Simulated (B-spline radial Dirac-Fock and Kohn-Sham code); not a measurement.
Method: multi-electron Dirac-Fock with separately optimised hole states, Breit and Lamb-shift corrections added in first order. Computed with a radial B-spline solver. Free atoms and ions in their tabulated ground configurations, energies from the vacuum level.

Q: Order these levels by binding energy, lowest first.
A. Er⁺ 3p3/2
B. S⁺ 1s
C. Sg 4p1/2
D. Dy²⁺ 3p1/2
E. Br⁺ 2p1/2
F. Lv 4p1/2

A: E (1618.1 eV), A (1822.0 eV), D (1862.4 eV), C (2225.5 eV), B (2493.9 eV), F (3261.8 eV).

Q: Order these levels by binding energy, lowest first.
A. Sc⁴⁺ 2s
B. Ta⁶⁺ 4d3/2
C. Er 4p1/2
D. Cr⁺ 2p3/2
E. Rh⁺ 3p1/2
F. Tc³⁺ 3p3/2

A: B (339.3 eV), C (370.6 eV), F (475.4 eV), E (541.3 eV), A (571.9 eV), D (589.8 eV).

Q: Order these levels by binding energy, lowest first.
A. Pt⁴⁺ 5p3/2
B. Dy⁴⁺ 5p3/2
C. Es²⁺ 6s
D. Lr⁴⁺ 5f
E. Ir⁵⁺ 4f7/2
F. Db³⁺ 6p1/2

A: D (61.20 eV), B (73.71 eV), C (81.21 eV), F (89.41 eV), A (112.9 eV), E (137.5 eV).

Q: Order these levels by binding energy, lowest first.
A. Pm⁶⁺ 4s
B. Gd²⁺ 4d3/2
C. Au⁺ 4d5/2
D. Th²⁺ 5p3/2
E. Mo²⁺ 3p3/2
F. Po 4f7/2

A: B (178.6 eV), F (185.0 eV), D (206.8 eV), C (354.0 eV), E (424.9 eV), A (436.9 eV).
